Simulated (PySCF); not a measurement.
**What settings do to a single point of [Tl(BH4)2]+**

The sound run of [Tl(BH4)2]+ (singlet) uses PySCF 2.14.0, RKS r2SCAN, Tl def2-SVP with ECP60, B def2-SVP, H def2-SVP; non-relativistic Hamiltonian with scalar-relativistic core potentials where named; density fitting; no spin-orbit coupling, grid (50, 194), threshold 1e-8 Eh and 55 cycles, at the relaxed geometry:

```xyz
11

Tl    0.0000    0.0000    0.0000
B     0.2694   -0.1636    2.2292
H    -0.5717    0.3055    3.1575
H     1.2148    0.5381    2.4824
H    -0.9094    0.4601    2.3321
H     0.2140   -1.3375    2.4871
B    -0.2694    0.1636   -2.2292
H     0.5717   -0.3055   -3.1575
H     0.9094   -0.4601   -2.3321
H    -1.2148   -0.5381   -2.4824
H    -0.2140    1.3375   -2.4871
```

There Tl1 has a Mulliken charge of 0.56 e and the dipole about the centre of mass is 0.00 D. Each run below changes one thing and starts from free metal ions and neutral atoms unless it says otherwise; with 55 cycles, smearing, a level shift and second-order steps follow where DIIS fails, and their cycles count. Energy shifts count from the sound run.

```json
{"change": "cycle limit 8", "outcome": "converged", "cycles": "8", "energy shift (eV)": "0.0000", "largest force component (eV/Å)": "0.01", "charge on Tl1 (e)": "0.56", "dipole about the centre of mass (D)": "0.00"}
{"change": "charge changed by +1, spin kept, limit 94 cycles", "outcome": "refused", "cycles": "–", "energy shift (eV)": "–", "largest force component (eV/Å)": "–", "charge on Tl1 (e)": "–", "dipole about the centre of mass (D)": "–"}
```

Q: One further run converged with energy shift (eV) 0.34, largest force component (eV/Å) 1.23, charge on Tl1 (e) 0.62, dipole about the centre of mass (D) 0.00. Which change was it?
A. grid (99, 590)
B. all coordinates × 1.05
C. threshold 0.001

A: B.

Q: And the other changes listed?

A: 
| change | outcome | cycles | energy shift (eV) | largest force component (eV/Å) | charge on Tl1 (e) | dipole about the centre of mass (D) |
| --- | --- | --- | --- | --- | --- | --- |
| grid (99, 590) | converged | 8 | -0.0148 | 0.04 | 0.56 | 0.00 |
| threshold 0.001 | converged | 4 | 0.0001 | 0.02 | 0.56 | 0.00 |

Forces carry noise of the integration grid, about 0.01 to 0.03 eV/Å.

On relaxing from the template, bonds within or between ligands changed, so the formula names the start rather than the bonding at the end. No frequency check is given that shows the relaxed geometry to be a minimum.

Run times: 6 of the runs behind this (PySCF; inputs of 11 atoms) took 5 s to 2.6 min of wall time each (median 23 s), on 2 threads of Arm Neoverse V2. The hosts were shared with other jobs.
